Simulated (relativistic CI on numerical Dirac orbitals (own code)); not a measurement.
Line list: Electric-dipole lines, No45+

Computed by Dirac-Coulomb-Breit CI, separate exchange-only KLI orbitals for each configuration, QED by a radiative potential, unscaled Slater integrals (own radial code, finite nucleus).

Configuration list (outside the closed core [Ar] 3d10): 4s2 4p6 4d10 4f11, 4s2 4p6 4d9 4f12, 4s2 4p6 4d10 4f10 5s, 4s2 4p6 4d8 4f13, 4s2 4p6 4d10 4f9 5s2, 4s2 4p6 4d10 4f10 5p, 4s2 4p5 4d10 4f12, 4s2 4p6 4d10 4f10 5d, 4s2 4p4 4d10 4f13, 4s 4p6 4d10 4f12, 4s2 4p5 4d9 4f13, 4p6 4d10 4f13, 4s 4p6 4d9 4f13, 4s 4p5 4d10 4f13, 4s 4p6 4d10 4f11 5s, 4p6 4d10 4f12 5s. Levels of other configurations are missing.

| λ vac (nm) | Lower | Upper | A (s⁻¹) | E lower (eV) | E upper (eV) |
| --- | --- | --- | --- | --- | --- |
| 2.9479 | 4s2 4p6 4d10 4f11 4I°_15/2 [1] | 4s2 4p6 4d9 4f12 4K_17/2 [189] | 1.20e+11 | 0.000 | 420.583 |
| 2.9776 | 4s2 4p6 4d10 4f11 4I°_15/2 [1] | 4s2 4p6 4d10 4f10 5s 4I_15/2 [180] | 5.21e+08 | 0.000 | 416.386 |
| 2.9802 | 4s2 4p6 4d10 4f11 2G°_9/2 [2] | 4s2 4p6 4d10 4f10 5s 2I_11/2 [193] | 1.25e+11 | 5.099 | 421.129 |
| 2.9819 | 4s2 4p6 4d10 4f11 2G°_9/2 [2] | 4s2 4p6 4d9 4f12 2H_11/2 [192] | 4.07e+11 | 5.099 | 420.893 |
| 2.9880 | 4s2 4p6 4d10 4f11 2G°_9/2 [2] | 4s2 4p6 4d10 4f10 5s 2I_11/2 [187] | 2.01e+09 | 5.099 | 420.038 |
| 2.9954 | 4s2 4p6 4d10 4f11 2H°_11/2 [3] | 4s2 4p6 4d10 4f10 5s 2I_11/2 [193] | 9.47e+09 | 7.209 | 421.129 |
| 2.9971 | 4s2 4p6 4d10 4f11 2H°_11/2 [3] | 4s2 4p6 4d9 4f12 2H_11/2 [192] | 3.29e+10 | 7.209 | 420.893 |
| 3.0149 | 4s2 4p6 4d10 4f11 2G°_9/2 [2] | 4s2 4p6 4d10 4f10 5s 4G_11/2 [179] | 9.73e+08 | 5.099 | 416.332 |
| 3.0984 | 4s2 4p6 4d10 4f11 4I°_13/2 [7] | 4s2 4p6 4d10 4f10 5s 2I_11/2 [193] | 1.11e+09 | 20.977 | 421.129 |
| 3.1003 | 4s2 4p6 4d10 4f11 4I°_13/2 [7] | 4s2 4p6 4d9 4f12 2H_11/2 [192] | 3.91e+09 | 20.977 | 420.893 |
| 3.1362 | 4s2 4p6 4d10 4f11 2H°_9/2 [8] | 4s2 4p6 4d10 4f10 5s 2I_11/2 [193] | 7.62e+09 | 25.791 | 421.129 |
| 3.1380 | 4s2 4p6 4d10 4f11 2H°_9/2 [8] | 4s2 4p6 4d9 4f12 2H_11/2 [192] | 2.39e+10 | 25.791 | 420.893 |
| 3.1490 | 4s2 4p6 4d10 4f11 4G°_11/2 [9] | 4s2 4p6 4d9 4f12 2H_11/2 [192] | 1.06e+09 | 27.169 | 420.893 |
| 3.1635 | 4s2 4p6 4d10 4f11 2K°_15/2 [12] | 4s2 4p6 4d9 4f12 4K_17/2 [189] | 1.65e+10 | 28.664 | 420.583 |
| 3.1764 | 4s2 4p6 4d10 4f11 4G°_9/2 [13] | 4s2 4p6 4d10 4f10 5s 2I_11/2 [193] | 1.31e+09 | 30.805 | 421.129 |
| 3.1784 | 4s2 4p6 4d10 4f11 4G°_9/2 [13] | 4s2 4p6 4d9 4f12 2H_11/2 [192] | 4.40e+09 | 30.805 | 420.893 |
| 3.2111 | 4s2 4p6 4d10 4f11 2I°_11/2 [17] | 4s2 4p6 4d10 4f10 5s 2I_11/2 [193] | 3.22e+09 | 35.013 | 421.129 |
| 3.2130 | 4s2 4p6 4d10 4f11 2I°_11/2 [17] | 4s2 4p6 4d9 4f12 2H_11/2 [192] | 1.04e+10 | 35.013 | 420.893 |
| 3.2240 | 4s2 4p6 4d10 4f11 2L°_17/2 [19] | 4s2 4p6 4d9 4f12 4K_17/2 [189] | 2.17e+10 | 36.021 | 420.583 |
| 3.2667 | 4s2 4p6 4d10 4f11 2H°_9/2 [22] | 4s2 4p6 4d9 4f12 2H_11/2 [192] | 2.28e+09 | 41.351 | 420.893 |

Terms are leading LS components. Brackets give the number of a level in order of energy, since labels repeat. The list gives strong lines, with weight on those to low levels, without lines whose two gauges differ by over a factor of 2.5, among the lowest 200 of 2710 levels, so that lines to higher ones, which can be the strongest, are missing. Levels whose partners in the same complex of configurations lie outside the list can be far off, and so can their lines. Rates are taken at the computed energies, electric ones in the length gauge.

At this charge energies of transitions that change n are usually good to better than 1 %, and those within a shell (Δn = 0) to a few per cent.

**Question.** From the table, what is the radiative lifetime of 4s2 4p6 4d9 4f12 2H_11/2?

**Answer.** The listed rates from this level add up to about 4.86e+11 s⁻¹, 99 % of its decay; with all channels τ = 2.05e-12 s.

LS names give the leading component of a level, which can be under half, so a name can repeat, a term be missing and a line seem to break the LS rules.

The run behind this took 3 s of wall time on one thread (processor not recorded).
